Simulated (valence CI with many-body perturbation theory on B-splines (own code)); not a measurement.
## Rf⁸⁹⁺: electric-dipole lines

Computed by valence CI with perturbative core correlation (CI+MBPT): five valence electrons over a frozen Dirac-Fock core [Ne], radial functions for each j: 9 s, 9 p, 8 d, 6 f, 3 g, 1 h, with the one-electron correlation potential Σ1, the two-electron term Σ2, the three-electron term Σ3, Breit, model QED; selected CI, second order for the rest (own B-spline code, finite nucleus).

The last digits are not significant, and no measured levels were compared; by estimate large intervals hold to a few tenths of a per cent, small ones and those within an open d or f shell to about a per cent. Among the levels kept, up to 620 cm⁻¹ of a level comes from second order outside the variational space, and about a tenth of that is noise between levels of different J, which matters for small intervals.

Lines 101 to 150 of 225 in falling wavelength, among levels below 3204.1 eV, chosen from the strongest by gf and those to the six lowest levels. Wavelengths and rates use the calculated energies. Electric multipoles are in the length gauge, E1 and E2 with the static RPA response of the core. Weak lines are less certain than strong ones. Lines between different terms over intervals too small for the method are left out, as are lines whose strength nearly cancels. The highest levels of a list are the least certain.

Levels are named by their leading jj configuration (3d3/2^4 stands for four electrons in 3d with j = 3/2), which in mixed levels can hold well under half, so a name can repeat and another be missing. Letters in brackets count levels of one name in rising energy.

```csv
λ vac (nm),Upper,Lower,A (s⁻¹),log gf,Branch %
1.818,(3s^2 3p1/2 3d3/2 3d5/2) J=5/2 [b],(3s^2 3p1/2 3p3/2 3d3/2) J=3/2 [c],6.84e+10,-1.69,0.9
1.812,(3s 3p1/2^2 3p3/2 3d5/2) J=1/2,(3s^2 3p1/2 3p3/2 3d3/2) J=1/2 [c],1.83e+11,-1.74,7.7
1.808,(3s 3p1/2^2 3p3/2 3d5/2) J=7/2 [b],(3s^2 3p1/2 3p3/2 3d3/2) J=5/2 [b],1.20e+11,-1.33,0.6
1.737,(3s^2 3p1/2 3d3/2 3d5/2) J=5/2 [b],(3s^2 3p1/2 3p3/2 3d3/2) J=5/2 [b],5.61e+10,-1.82,0.7
1.719,(3s^2 3p1/2 3p3/2 3d5/2) J=3/2 [a],(3s^2 3p1/2 3p3/2^2) J=1/2,1.14e+10,-2.70,0.7
1.711,(3s^2 3p1/2 3p3/2 3d5/2) J=7/2 [a],(3s^2 3p1/2 3p3/2^2) J=5/2,5.94e+09,-2.68,13.8
1.692,(3s 3p1/2^2 3p3/2 3d5/2) J=3/2 [a],(3s^2 3p1/2 3p3/2 3d3/2) J=3/2 [b],1.12e+11,-1.72,2.1
1.668,(3s 3p1/2^2 3p3/2 3d5/2) J=3/2 [a],(3s^2 3p1/2 3p3/2 3d3/2) J=1/2 [a],1.01e+11,-1.78,1.8
1.661,(3s^2 3p1/2 3p3/2 3d5/2) J=3/2 [a],(3s^2 3p1/2 3p3/2^2) J=5/2,1.41e+11,-1.63,8.7
1.649,(3s^2 3p1/2 3p3/2 3d5/2) J=5/2 [a],(3s^2 3p1/2 3p3/2^2) J=5/2,8.70e+11,-0.67,63.0
1.647,(3s^2 3p1/2 3d3/2 3d5/2) J=5/2 [a],(3s^2 3p1/2 3p3/2 3d3/2) J=7/2,4.09e+10,-2.00,1.3
1.643,(3s^2 3p1/2 3d3/2 3d5/2) J=7/2 [a],(3s^2 3p1/2 3p3/2 3d3/2) J=7/2,4.08e+11,-0.88,9.4
1.641,(3s 3p1/2^2 3p3/2 3d5/2) J=3/2 [a],(3s^2 3p1/2 3p3/2 3d3/2) J=3/2 [a],5.38e+11,-1.06,9.8
1.638,(3s^2 3p1/2 3d3/2 3d5/2) J=5/2 [c],(3s^2 3p1/2 3p3/2 3d3/2) J=3/2 [c],1.87e+12,-0.35,1.3
1.627,(3s^2 3p1/2 3p3/2 3d5/2) J=3/2 [a],(3s^2 3p1/2 3p3/2^2) J=3/2,1.23e+12,-0.71,75.9
1.617,(3s^2 3p1/2 3d3/2 3d5/2) J=5/2 [b],(3s^2 3p1/2 3p3/2 3d3/2) J=7/2,4.55e+10,-1.97,0.6
1.616,(3s^2 3p1/2 3p3/2 3d5/2) J=5/2 [a],(3s^2 3p1/2 3p3/2^2) J=3/2,4.44e+11,-0.98,32.2
1.614,(3s 3p1/2^2 3p3/2 3d5/2) J=5/2,(3s 3p1/2^2 3p3/2^2) J=5/2,1.31e+12,-0.51,19.5
1.612,(3s^2 3p1/2^2 3d5/2) J=5/2,(3s^2 3p1/2^2 3p3/2) J=3/2,1.92e+12,-0.35,100.0
1.611,(3s 3p1/2^2 3p3/2 3d5/2) J=3/2 [b],(3s^2 3p1/2 3p3/2 3d3/2) J=3/2 [b],7.05e+10,-1.96,0.6
1.611,(3s^2 3p1/2 3d3/2 3d5/2) J=5/2 [a],(3s^2 3p1/2 3p3/2 3d3/2) J=5/2 [a],5.01e+11,-0.93,15.6
1.610,(3s^2 3p1/2 3d3/2 3d5/2) J=3/2 [b],(3s^2 3p1/2 3p3/2 3d3/2) J=3/2 [c],4.69e+11,-1.14,0.3
1.609,(3s^2 3p1/2 3p3/2 3d5/2) J=3/2 [b],(3s^2 3p1/2 3p3/2^2) J=1/2,1.88e+12,-0.53,80.7
1.607,(3s^2 3p1/2 3d3/2 3d5/2) J=7/2 [a],(3s^2 3p1/2 3p3/2 3d3/2) J=5/2 [a],1.58e+12,-0.31,36.3
1.606,(3s 3p1/2^2 3p3/2 3d5/2) J=3/2 [b],(3s^2 3p1/2 3p3/2 3d3/2) J=1/2 [b],7.36e+11,-0.94,5.9
1.606,(3s^2 3p1/2 3d3/2 3d5/2) J=5/2 [b],(3s^2 3p1/2 3p3/2 3d3/2) J=3/2 [b],1.63e+12,-0.42,21.3
1.603,(3s^2 3p1/2 3d3/2 3d5/2) J=9/2,(3s^2 3p1/2 3p3/2 3d3/2) J=7/2,1.97e+12,-0.12,98.0
1.602,(3s^2 3p1/2 3p3/2 3d5/2) J=1/2,(3s^2 3p1/2 3p3/2^2) J=1/2,2.33e+12,-0.75,78.8
1.601,(3s^2 3p1/2 3p3/2 3d5/2) J=5/2 [b],(3s^2 3p1/2 3p3/2^2) J=5/2,6.61e+11,-0.82,17.0
1.600,(3s^2 3p1/2 3d3/2 3d5/2) J=3/2 [a],(3s^2 3p1/2 3p3/2 3d3/2) J=3/2 [b],9.99e+11,-0.81,26.0
1.596,(3s 3p1/2^2 3p3/2 3d5/2) J=1/2,(3s^2 3p1/2 3p3/2 3d3/2) J=1/2 [a],1.70e+12,-0.89,71.3
1.595,(3s^2 3p1/2 3d3/2 3d5/2) J=3/2 [a],(3s^2 3p1/2 3p3/2 3d3/2) J=1/2 [b],4.81e+11,-1.13,12.5
1.594,(3s^2 3p1/2 3d3/2 3d5/2) J=3/2 [b],(3s^2 3p1/2 3p3/2 3d3/2) J=1/2 [c],1.46e+12,-0.65,1.0
1.593,(3s 3p1/2^2 3p3/2 3d5/2) J=7/2 [a],(3s 3p1/2^2 3p3/2^2) J=5/2,2.03e+12,-0.21,66.7
1.590,(3s 3p1/2^2 3p3/2 3d5/2) J=3/2 [b],(3s^2 3p1/2 3p3/2 3d3/2) J=1/2 [a],9.14e+11,-0.86,7.3
1.588,(3s^2 3p1/2 3d3/2 3d5/2) J=5/2 [a],(3s^2 3p1/2 3p3/2 3d3/2) J=3/2 [a],1.95e+12,-0.36,60.6
1.587,(3s^2 3p1/2 3p3/2 3d5/2) J=7/2 [b],(3s^2 3p1/2 3p3/2^2) J=5/2,3.26e+12,-0.01,99.7
1.587,(3s^2 3p1/2 3d3/2 3d5/2) J=1/2,(3s^2 3p1/2 3p3/2 3d3/2) J=3/2 [b],3.99e+11,-1.52,16.2
1.582,(3s^2 3p1/2 3d3/2 3d5/2) J=1/2,(3s^2 3p1/2 3p3/2 3d3/2) J=1/2 [b],1.61e+12,-0.92,65.4
1.582,(3s^2 3p1/2 3d3/2 3d5/2) J=5/2 [b],(3s^2 3p1/2 3p3/2 3d3/2) J=5/2 [a],4.27e+11,-1.02,5.6
1.579,(3s^2 3p1/2 3d3/2 3d5/2) J=3/2 [a],(3s^2 3p1/2 3p3/2 3d3/2) J=1/2 [a],2.82e+11,-1.38,7.3
1.578,(3s 3p1/2^2 3p3/2 3d5/2) J=3/2 [a],(3s 3p1/2^2 3p3/2^2) J=5/2,2.79e+11,-1.38,5.1
1.576,(3s^2 3p1/2 3d3/2 3d5/2) J=3/2 [a],(3s^2 3p1/2 3p3/2 3d3/2) J=5/2 [a],2.53e+11,-1.42,6.6
1.572,(3s^2 3p1/2 3d3/2 3d5/2) J=5/2 [c],(3s^2 3p1/2 3p3/2 3d3/2) J=5/2 [b],2.19e+11,-1.31,0.2
1.571,(3s 3p1/2^2 3p3/2 3d5/2) J=1/2,(3s^2 3p1/2 3p3/2 3d3/2) J=3/2 [a],1.80e+11,-1.88,7.5
1.570,(3s^2 3p1/2 3d3/2 3d5/2) J=7/2 [b],(3s^2 3p1/2 3p3/2 3d3/2) J=5/2 [b],2.01e+12,-0.23,1.7
1.569,(3s^2 3p1/2 3p3/2 3d5/2) J=5/2 [b],(3s^2 3p1/2 3p3/2^2) J=3/2,3.19e+12,-0.15,82.1
1.566,(3s^2 3p1/2 3d3/2 3d5/2) J=1/2,(3s^2 3p1/2 3p3/2 3d3/2) J=1/2 [a],2.00e+11,-1.83,8.1
1.565,(3s 3p1/2^2 3p3/2 3d5/2) J=3/2 [b],(3s^2 3p1/2 3p3/2 3d3/2) J=3/2 [a],1.67e+11,-1.61,1.3
1.560,(3s^2 3p1/2 3d3/2 3d5/2) J=5/2 [b],(3s^2 3p1/2 3p3/2 3d3/2) J=3/2 [a],3.09e+11,-1.17,4.0
```

(1) How does gf follow from A for the line at 1.612 nm?

Results:

(1) gf = 1.4992 × (2J+1)_upper × A / σ², with σ = 6202334 cm⁻¹ and 2J+1 = 6: gf = 0.448.

Cost: the calculation behind this needed 2.8 min (wall time) on one thread of AMD EPYC 9R14 (Zen 4). The host was shared with other jobs, which can slow a run.
